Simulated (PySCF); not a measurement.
This PySCF input asks for the NMR shieldings of `C(=C)C[O+]1CCC[NH][GaH2-]1`, C6H14GaNO; the geometry comes from GFN2-xTB.

```python
import basis_set_exchange as bse
import numpy as np
from pyscf import gto, dft
from pyscf.prop import nmr

atoms = """
C     2.779942    0.043045    0.702677
C     2.690031   -0.221112   -0.586587
C     1.454333   -0.004344   -1.415929
O     0.260308    0.095196   -0.661348
C    -0.213436   -1.143181   -0.140808
C    -1.236091   -0.886279    0.957891
C    -2.555445   -0.318945    0.440266
N    -2.341792    0.985208   -0.170481
Ga   -0.732132    1.873290   -0.228806
H     3.690499   -0.114004    1.253778
H     1.941393    0.436699    1.258248
H     3.536938   -0.599270   -1.142841
H     1.352319   -0.804868   -2.162243
H     1.540471    0.952481   -1.947925
H    -0.661993   -1.728436   -0.955018
H     0.637113   -1.702924    0.270616
H    -1.422648   -1.825132    1.483147
H    -0.807459   -0.163704    1.660127
H    -3.254551   -0.259667    1.289186
H    -2.989549   -1.023218   -0.288535
H    -3.233207    1.422061   -0.374706
H    -0.467161    2.671993   -1.526563
H     0.027364    2.342096    1.047957
"""
names = dict.fromkeys(["C", "O", "N", "Ga", "H"], "pcSseg-1")
basis = {el: gto.basis.parse(bse.get_basis(n, elements=[el], fmt="nwchem")) for el, n in names.items()}
mol = gto.M(atom=atoms, basis=basis, charge=0, verbose=0)
mf = dft.RKS(mol, xc="PBE0")
mf.grids.level = 2
mf.grids.alignment = dft.numint.BLKSIZE   # the property module wants whole blocks of grid points
mf.conv_tol = 1e-9
mf.kernel()

calc = nmr.RKS(mf)   # GIAO
C = mf.mo_coeff
Co = C[:, mf.mo_occ > 0]
resp = mf.gen_response(singlet=True, hermi=2)
def vind(x):   # induced exchange potential for any number of trial vectors
    d = np.einsum("pi,xij,qj->xpq", C, 2 * x.reshape(-1, C.shape[1], Co.shape[1]), Co, optimize=True)
    return np.einsum("xpq,pi,qj->xij", resp(d - d.transpose(0, 2, 1)), C, Co, optimize=True).ravel()
mo1, _ = nmr.rhf.solve_mo1(calc, with_cphf=vind)
sigma = calc.kernel(mo1)
for i, s in enumerate(sigma):   # ppm
    print("%2d %-2s %9.2f" % (i, mol.atom_pure_symbol(i), np.trace(s) / 3))
```

Question: What are the results?

Answer: 
```
 0 C      61.66
 1 C      48.05
 2 C     110.84
 3 O     301.10
 4 C     111.30
 5 C     152.24
 6 C     134.97
 7 N     236.19
 8 Ga   1423.64
 9 H      25.84
10 H      25.64
11 H      25.83
12 H      27.56
13 H      26.80
14 H      27.94
15 H      27.39
16 H      30.06
17 H      29.12
18 H      27.75
19 H      28.12
20 H      31.84
21 H      27.16
22 H      26.37
```

These numbers come from an equivalent density-fitted implementation of the same equations, which agrees with the script to about 0.01 ppm for H and up to a few tenths of a ppm for heavy atoms, so last digits may differ.

Relativistic effects, spin–orbit coupling among them, are left out; they matter for Ga and for the light atoms bonded to it.

Size and cost of the density-fitted run: 247 basis functions, 120 s wall time on 1 thread of an Arm Neoverse N1, shared host; peak memory 1.1 GiB.
